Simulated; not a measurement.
Ideal-gas functions of CH3ClGeZn, SMILES `Cl[CH]1[Zn][GeH2]1` at 298.15 K and 1 bar, from a frequency run at PBE0-D4/def2-TZVP.

Molar mass 188.49 g/mol, point group C1 (symmetry number 1), electronic degeneracy 1, moments of inertia 211.878, 313.555, 509.883 u Å². Harmonic wavenumbers (cm⁻¹, unscaled): 108, 169, 196, 261, 349, 474, 527, 591, 788, 835, 882, 1199, 2052, 2100, 3043.

Use S(trans) = R[1.5 ln M + 2.5 ln T − 1.1517]; rotational temperatures θ = 24.2544 K / I; S(rot) = R[ln(√π/σ · √(T³/θAθBθC)) + 1.5]; for each mode x = 1.438777 ν̃/T, S = R[x/(eˣ − 1) − ln(1 − e⁻ˣ)] and H = RT x/(eˣ − 1); 1 cm⁻¹ = 0.0119627 kJ/mol; R = 8.31446 J/(mol·K).

Task: By hand: the entropy, in J/(mol·K).

Result: Translation 174.2. Rotation: θ = 0.1145, 0.0774, 0.0476 K, giving 120.6. Vibration, mode by mode: 13.83, 10.24, 9.08, 6.92, 4.90, 3.04, 2.49, 1.95, 0.91, 0.76, 0.63, 0.17, 0.00, 0.00, 0.00, in all 54.9. Electronic 0.0. Sum 349.7 J/(mol·K).

Task: By hand: H − E and G − E in kJ/mol, counted from the electronic energy.

Result: Zero-point energy ½ × 13574 × 0.0119627 = 81.2; thermal vibration 9.4; translation, rotation and pV give 4 RT = 9.9. H − E = 100.5 kJ/mol, and G − E = 100.5 − 298.15 × 349.7/1000 = -3.8 kJ/mol.

Vibration gives 16 % of the entropy, 13.8 J/(mol·K) of it from the mode under 150 cm⁻¹: soft modes count most, and the harmonic formula is weakest for them. The sum counts one conformer and one mirror image; others add a mixing term.

Wall times of runs on this molecule (7 atoms): PBE0-D4/def2-TZVP relaxation, 33 s; PBE0-D4/def2-TZVP vibrational analysis, 1.8 min. They ran on 4 threads (processor not recorded). The program was a development build.
